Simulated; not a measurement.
`BC[SiH2]CC` + `OCCO` → `BOCCO` + `CC[SiH2]C`  (ligand exchange at a B–C bond)

Calculated with an electronic-structure code (gas phase, PBE0-D4/def2-TZVP geometries, no zero-point term in ΔE). CBS: MP2 limit from def2 TZ/QZ plus the TZ coupled-cluster correction, frozen cores. This one scheme is used for every species. Each species was taken in one conformer, which may not be the lowest.

```csv
species,CCSD/def2-TZVPP energy (Eh)
`BC[SiH2]CC`,-434.51846
`OCCO`,-229.89581
`BOCCO`,-255.30567
`CC[SiH2]C`,-409.15488
```

Q: Work out ΔE.

A: ΔE = (-255.30567) + (-409.15488) − (-434.51846) − (-229.89581) = -0.04628 Eh = -121.5 kJ/mol. CCSD(T)/CBS gives -118.9 kJ/mol.

Largest T1 diagnostic among the species: 0.013.

The D4 term adds +4.9 kJ/mol with B3LYP and +2.6 kJ/mol with PBE0; it sums over pairs of atoms, weighted by their polarisabilities, and B3LYP, whose exchange is more repulsive, gets the larger term. In def2-TZVPP, CCSD(T) changes the Hartree–Fock value by +13.1 kJ/mol (the triples alone add +1.0 kJ/mol) and MP2 changes it by +14.6 kJ/mol.

B3LYP here is the variant with VWN-RPA as its local correlation; programs differ in this.

Wall-clock times of runs on species here: CCSD(T)/def2-TZVPP single point (4 runs), 11 s to 21 min each. They ran on 2 to 4 threads of various AMD EPYC, Arm Neoverse and Intel Xeon processors, plus one NVIDIA H100 GPU for one of the runs. Shared hosts and GPUs; development build.
